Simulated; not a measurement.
`C[SiH](F)BN` + `NC([SiH3])S` → `NBC(N)S` + `C[SiH](F)[SiH3]`  (redistribution)

Gas-phase electronic energies from the program, PBE0-D4/def2-TZVP geometries. CCSD(T)/CBS is the MP2 limit (def2-TZVPP, def2-QZVPP) plus CCSD(T) − MP2 in def2-TZVPP, frozen cores. Functionals use def2-TZVPP. One conformer a species, not always the lowest.

| species | PBE energy (Eh) |
| --- | --- |
| `C[SiH](F)BN` | -511.05079 |
| `NC([SiH3])S` | -784.34758 |
| `NBC(N)S` | -574.58104 |
| `C[SiH](F)[SiH3]` | -720.82605 |

Work out ΔE.

ΔE = (-574.58104) + (-720.82605) − (-511.05079) − (-784.34758) = -0.00872 Eh = -22.9 kJ/mol. CCSD(T)/CBS gives -14.4 kJ/mol.

Largest T1 diagnostic among the species: 0.012.

In def2-TZVPP, CCSD(T) changes the Hartree–Fock value by +3.5 kJ/mol (the triples alone add +0.2 kJ/mol) and MP2 changes it by +6.0 kJ/mol.

Wall-clock times of runs on species here: PBE0-D4/def2-TZVP vibrational analysis (3 runs), 54 s to 2.5 min each. They ran on 4 threads of AMD EPYC 9R45 or Intel Xeon Platinum 8488C (where recorded). Some shared hosts; development build.
